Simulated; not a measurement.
Reactions of H9NOSi3, SMILES `[SiH3]N[SiH2]O[SiH3]`.

Computed with an electronic-structure code on PBE0-D4/def2-TZVP structures; ΔE is electronic, products minus reactants. CCSD(T)/CBS is the MP2 limit (def2-TZVPP, def2-QZVPP) plus CCSD(T) − MP2 in def2-TZVPP, frozen cores. This one scheme is used for every species. DFT in def2-TZVPP. Elements past krypton have def2 core potentials. For Sn outer-core shells are correlated without core-valence functions, which leaves a few kJ/mol of doubt a bond. One conformer a species, not always the lowest.

| reaction | CCSD(T)/CBS(def2) (kcal/mol) |
| --- | --- |
| `[SiH3]N[SiH2]O[SiH3]` + `[OH][Sn][F]` → `[F][Sn][O][SiH3]` + `N[SiH2]O[SiH3]` | -13.4 |
| `[SiH3]N[SiH2]O[SiH3]` + `NC=O` → `O=CN[SiH3]` + `O[SiH2]N[SiH3]` | 12.7 |
| `[SiH3]N[SiH2]O[SiH3]` + `[CH3][AlH][SnH3]` → `[CH3][AlH][SnH2][SiH3]` + `N[SiH2]O[SiH3]` | ? |
| `[SiH3]N[SiH2]O[SiH3]` + `OC(O)O[SiH3]` → `[SiH3]O[SiH2]O[SiH3]` + `OC(O)N[SiH3]` | -11.3 |

(1) Fill in the missing values. (Estimate.)

Largest T1 diagnostic: 0.018, for `[OH][Sn][F]`.

## Answers

(1) The program gave: `[SiH3]N[SiH2]O[SiH3]` + `[CH3][AlH][SnH3]` → `[CH3][AlH][SnH2][SiH3]` + `N[SiH2]O[SiH3]`: +4.8 kcal/mol.

Wall times of runs on species here: PBE0-D4/def2-TZVP vibrational analysis (6 runs), 7 s to 4.2 min each. They ran on 2 to 4 threads of various AMD EPYC and Arm Neoverse processors (where recorded). Some shared hosts; development build.
